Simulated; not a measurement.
All-electron atom: Bk30+ in [Kr] 4d10 4f14 5s2 5p5. All-electron calculation, Dirac Kohn-Sham, relativistic LDA (MacDonald-Vosko exchange, VWN5 correlation), spin-unpolarised, spherical densities, finite nucleus; open shells fill j = l - 1/2 first; Fermi nuclear charge, rms radius 5.82 fm (estimated from 0.836 A^(1/3) + 0.57 fm). Program: a radial shooting solver on a logarithmic mesh with Libxc functionals.

Spin-orbit splittings of the eigenvalues, e(l+1/2) - e(l-1/2), with zeta = 2 splitting/(2l+1) and mean radii in bohr:

shell  occ.  splitting (eV)  zeta (eV)  <r> j=l-1/2  <r> j=l+1/2
2p        6            4914       3276      0.04200      0.05286
3p        6            1153      768.5       0.1274       0.1468
3d       10           228.6      91.44       0.1260       0.1317
4p        6           314.4      209.6       0.2898       0.3263
4d       10           57.82      23.13       0.3193       0.3297
4f       14           16.19      4.625       0.3107       0.3155
5p        5           97.48      64.99       0.5781       0.6336

Cost: the run behind this took 0.12 s of wall time on one thread (processor not recorded).
